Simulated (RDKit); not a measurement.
Job for RDKit: MMFF94 single point on square-pyramidal CH4 (SMILES C), a B3LYP-D3(BJ)/def2-TZVP stationary point with all four H on one side of C, not the tetrahedral minimum. The energy is that of a strongly distorted molecule, far from the geometries MMFF94 is meant for.

```python
from rdkit import Chem
from rdkit.Chem import AllChem, rdDetermineBonds

blocks = [
'''5

C    -0.00000000    0.00000000    0.50233646
H     0.94881994    0.00000000   -0.12558367
H    -0.94881994    0.00000000   -0.12558367
H     0.00000000    0.94881991   -0.12558456
H    -0.00000000   -0.94881991   -0.12558456
''',
]
mol = None
for b in blocks:
    f = Chem.MolFromXYZBlock(b)
    rdDetermineBonds.DetermineBonds(f, charge=0)
    mol = f if mol is None else Chem.CombineMols(mol, f)
Chem.SanitizeMol(mol)
print(Chem.MolToSmiles(Chem.RemoveHs(mol)))
ff = AllChem.MMFFGetMoleculeForceField(mol, AllChem.MMFFGetMoleculeProperties(mol), nonBondedThresh=100.0, ignoreInterfragInteractions=False)
e = ff.CalcEnergy()
print(f'MMFF94 energy {e:.6f} kcal/mol')
```

Program output:

```
C
MMFF94 energy 75.285851 kcal/mol
```

The run finished.

Cost: very roughly 0.010 core-seconds.
